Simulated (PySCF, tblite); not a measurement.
Compound: C₅H₁₁F₃N₂P (charge +1).
SMILES with atom numbers: `[CH3:1][N:2]([CH3:3])[P@+:4]([CH3:5])([NH2:6])[C:7]([F:8])=[C:9]([F:10])[F:11]` (hydrogens: H12, H13, H14 on C1; H15, H16, H17 on C3; H18, H19, H20 on C5; H21, H22 on N6)

Structure optimised with GFN2-xTB, isolated species.

(1) What internal coordinates does the optimisation give?

## Answers

(1) 
```tsv
bond	length (Å)
C1–N2, N2–C3	1.459
N2–P4	1.635
P4–C5	1.811
P4–N6	1.634
P4–C7	1.838
C7–F8	1.333
C7=C9	1.331
C9–F10	1.297
C9–F11	1.328
C1–H12 and 5 like bonds	1.090
C5–H18, C5–H19, C5–H20	1.090
N6–H21, N6–H22	1.012
```

Bonds in one row agree within 0.01 Å and their mean is given. A selection of angles:
```tsv
angle	degrees
N2–C1–H12	111.8
N2–C1–H13	108.2
H12–C1–H13	108.4
H12–C1–H14	108.9
C1–N2–C3	113.5
C1–N2–P4	123.5
C3–N2–P4	117.9
N2–C3–H15	108.7
N2–P4–C5	110.5
N2–P4–N6	105.8
N2–P4–C7	115.9
C5–P4–N6	115.5
C5–P4–C7	108.4
N6–P4–C7	100.6
P4–C5–H18	107.8
P4–C5–H19	112.4
P4–C5–H20	108.8
H18–C5–H19	108.9
P4–N6–H21	117.9
P4–N6–H22	119.7
H21–N6–H22	113.6
P4–C7–F8	117.4
P4–C7–C9	119.3
F8–C7–C9	123.2
C7–C9–F10	129.8
C7–C9–F11	117.5
F10–C9–F11	112.7
```

Dihedral angles: C1–N2–P4–C5 -29° (synperiplanar); N2–P4–C7–F8 118° (anticlinal); P4–C7–C9–F10 178° (antiperiplanar).

The 3 C–F bonds span 1.297 Å (C9–F10, drawn single) to 1.333 Å (C7–F8, drawn single), a spread of 0.036 Å. Of the pairs four or more bonds apart, C5···H14 is among the closest relative to their van der Waals radii: 2.62 Å, 90 % of the sum of Bondi's values. C7 (vinylic C–F carbon) is planar (angles 123.2°, 119.3° and 117.4°, sum 359.9°, 0.02 Å off the plane of its three neighbours). C9 (=CF2 carbon) is planar (angles 129.8°, 117.5° and 112.7°, sum 360.0°, 0.00 Å off the plane of its three neighbours). N2 (nitrogen bonded to 2 C and P) has angles 123.5°, 117.9° and 113.5°, sum 354.9°, 0.20 Å off the plane of its three neighbours. N6 (nitrogen bonded to P and 2 H) has angles 119.7°, 117.9° and 113.6°, sum 351.2°, 0.20 Å off the plane of its three neighbours. P4 (phosphorus bonded to 2 C and 2 N) is distorted tetrahedral (angles from 100.6° to 115.9°).

Point group: C1 (no symmetry element, even within 0.4 Å). Its GFN2-xTB frequencies are all real (lowest 38 cm⁻¹). Torsions: C1–N2–P4–C5 -29°, N2–P4–N6–H 58° and -157°, N2–P4–C7–F8 118°. 3 starts were optimised and ended at 0.00, 0.58 and 2.00 kcal/mol (GFN2-xTB); the lowest of these is shown.

One conformer stands for the species.

These are computed values.

Time and hardware: one of the runs behind this, the PBE0/pcSseg-1 NMR shielding run (22 atoms in its input), needed 2.6 min of wall time on one thread (processor not recorded).
